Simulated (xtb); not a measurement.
xtb input (GFN1-xTB):

```bash
xtb mol.xyz --gfn 1 --sp --chrg 0 --uhf 2
```
mol.xyz:
```
3

Si    -0.01747651     0.01787335     0.74815160
Cl     1.14481131     1.35055980    -0.31392892
Cl    -1.13041889    -1.36527904    -0.30219592
```

End of the output:

```
         :::::::::::::::::::::::::::::::::::::::::::::::::::::
         ::                     SUMMARY                     ::
         :::::::::::::::::::::::::::::::::::::::::::::::::::::
         :: total energy             -10.306831184354 Eh    ::
         :: gradient norm              0.012277286217 Eh/a0 ::
         :: HOMO-LUMO gap              1.867630968633 eV    ::
         ::.................................................::
         :: SCC energy               -10.326189638792 Eh    ::
         :: -> electrostatic           0.000445393524 Eh    ::
         :: repulsion energy           0.020505448525 Eh    ::
         :: dispersion energy         -0.001146994088 Eh    ::
         :: halogen bond corr.         0.000000000000 Eh    ::
         :: add. restraining           0.000000000000 Eh    ::
         :: total charge              -0.000000000000 e     ::
         :::::::::::::::::::::::::::::::::::::::::::::::::::::

           -------------------------------------------------
          |                Property Printout                |
           -------------------------------------------------

    * Orbital Energies and Occupations

         #    Occupation            Energy/Eh            Energy/eV
      -------------------------------------------------------------
         1        2.0000           -0.9125042             -24.8305
         2        2.0000           -0.9113941             -24.8003
         3        2.0000           -0.5747634             -15.6401
         4        2.0000           -0.4982924             -13.5592
         5        2.0000           -0.4912736             -13.3682
         6        2.0000           -0.4848881             -13.1945
         7        2.0000           -0.4829335             -13.1413
         8        2.0000           -0.4720335             -12.8447
         9        1.0000           -0.3815249             -10.3818
        10        1.0000           -0.2525498              -6.8722 (HOMO)
        11                         -0.1839156              -5.0046 (LUMO)
        12                         -0.1552660              -4.2250
        13                         -0.0681604              -1.8547
        14                         -0.0630689              -1.7162
        15                         -0.0598426              -1.6284
Note: The following floating-point exceptions are signalling: IEEE_UNDERFLOW_FLAG IEEE_DENORMAL
normal termination of xtb
        16                         -0.0459136              -1.2494
        17                         -0.0428146              -1.1650
        18                         -0.0422770              -1.1504
        19                         -0.0422620              -1.1500
        20                         -0.0360362              -0.9806
        21                         -0.0223312              -0.6077
       ...                                ...                  ...
        27                          0.7766562              21.1339
      -------------------------------------------------------------
                  HL-Gap            0.0686342 Eh            1.8676 eV
             Fermi-level           -0.3225059 Eh           -8.7758 eV

  Mulliken/CM5 charges         n(s)   n(p)   n(d)
     1Si    0.12411  0.04033   1.426  1.776  0.674
     2Cl   -0.06205 -0.02017   1.899  5.140  0.023
     3Cl   -0.06205 -0.02017   1.899  5.140  0.023

Wiberg/Mayer (AO) data.
largest (>0.10) Wiberg bond orders for each atom

 ---------------------------------------------------------------------------
     #   Z sym  total        # sym  WBO       # sym  WBO       # sym  WBO
 ---------------------------------------------------------------------------
     1  14 Si   2.923 --     2 Cl   1.461     3 Cl   1.461
     2  17 Cl   1.552 --     1 Si   1.461
     3  17 Cl   1.552 --     1 Si   1.461
 ---------------------------------------------------------------------------

Topologies differ in total number of bonds
Writing topology from bond orders to xtbtopo.mol

 dipole moment from electron density (au)
     X       Y       Z
  -0.0114   0.0117   0.4890  total (Debye):    1.244

           -------------------------------------------------
          | TOTAL ENERGY              -10.306831184354 Eh   |
          | GRADIENT NORM               0.012277286217 Eh/α |
          | HOMO-LUMO GAP               1.867630968633 eV   |
           -------------------------------------------------

------------------------------------------------------------------------
------------------------------------------------------------------------
 total:
 SCF:
```
